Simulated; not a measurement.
Reactions of CH4ClNSeSi, SMILES `[SiH3]NC(Cl)=[Se]`.

Program: an electronic-structure code. Geometries: PBE0-D4/def2-TZVP. ΔE: electronic, gas phase. CCSD(T)/CBS adds triple-zeta CCSD(T) − MP2 to the extrapolated MP2 energy (def2 sets, frozen cores). This one scheme is used for every species, atoms too. DFT in def2-TZVPP. Open shells (•) are unrestricted, without spin–orbit coupling. Spin–orbit coupling would lower the free atoms: a little for C, Cl, Si; clearly for Se. def2 core potentials past Kr. Bonds to Ga, Ge, Mg, Se, Te are less sure, by a few kJ/mol each and by 10 to 20 or more in all where they break to atoms, as the def2 sets lack core-valence functions. Scalar relativity is left out up to krypton. One conformer a species, not always the lowest.

```
                                                                                    reaction  r2SCAN-D4 (kcal/mol)  CCSD(T)/CBS(def2) (kcal/mol)
        `[SiH3]NC(Cl)=[Se]` + `[OH][Mg][O][SiH3]` → `[SiH3][O][Mg][O][SiH3]` + `NC(Cl)=[Se]`                 -18.0                         -18.1
`[SiH3]NC(Cl)=[Se]` + `[CH3][Al]([OH])[SiH3]` → `[CH3][Al]([SiH3])[O][SiH3]` + `NC(Cl)=[Se]`                 -15.0                         -14.2
                                           `[SiH3]NC(Cl)=[Se]` + H₂ → `ClC=[Se]` + `N[SiH3]`                   3.5                          -0.3
                  `[SiH3]NC(Cl)=[Se]` + `[OH][Ge][OH]` → `[OH][Ge][O][SiH3]` + `NC(Cl)=[Se]`                 -14.8                         -13.9
                                              `[SiH3]NC(Cl)=[Se]` → `NC(Cl)=[Se]` + `[SiH2]`                  71.4                          68.0
                                 `[SiH3]NC(Cl)=[Se]` + `OBCl` → `[SiH3]OBCl` + `NC(Cl)=[Se]`                  -9.0                          -8.6
                                       `[SiH3]NC(Cl)=[Se]` + NH₃ → `NC(Cl)=[Se]` + `N[SiH3]`                   0.6                           1.9
                      `[SiH3]NC(Cl)=[Se]` + `OB(O)[TeH]` → `OB(O)[Te][SiH3]` + `NC(Cl)=[Se]`                  -5.5                          -4.6
  `[SiH3]NC(Cl)=[Se]` + `[CH3][Ga]([CH3])[OH]` → `[CH3][Ga]([CH3])[O][SiH3]` + `NC(Cl)=[Se]`                 -14.4                         -13.4
                                      `[SiH3]NC(Cl)=[Se]` → C• + Cl• + 4 H• + N• + Se• + Si•                 702.5                         699.3
```

Largest T1 diagnostic: 0.016, for `NC(Cl)=[Se]`.

Wall times of runs on species here (2 to 14 atoms): PBE0-D4/def2-TZVPP single point (19 runs), 0.05 to 5.5 s each on 2 to 4 threads, plus one NVIDIA H100 GPU for one of the runs; r2SCAN-D4/def2-TZVPP single point (19 runs), 0.2 to 7.5 s each on 2 to 4 threads, plus one NVIDIA H100 GPU for one of the runs; CCSD(T)/def2-TZVPP single point (19 runs), 0.1 s to 8.2 min each on 2 to 4 threads, plus one NVIDIA H100 GPU for 2 of the runs; PBE0-D4/def2-TZVP vibrational analysis (19 runs), 0.15 s to 3.2 min each on 2 to 4 threads, plus one NVIDIA H100 GPU for one of the runs. They ran on various AMD EPYC, Arm Neoverse and Intel Xeon processors (where recorded). Some hosts and some GPUs were shared with other jobs. The program was a development build.
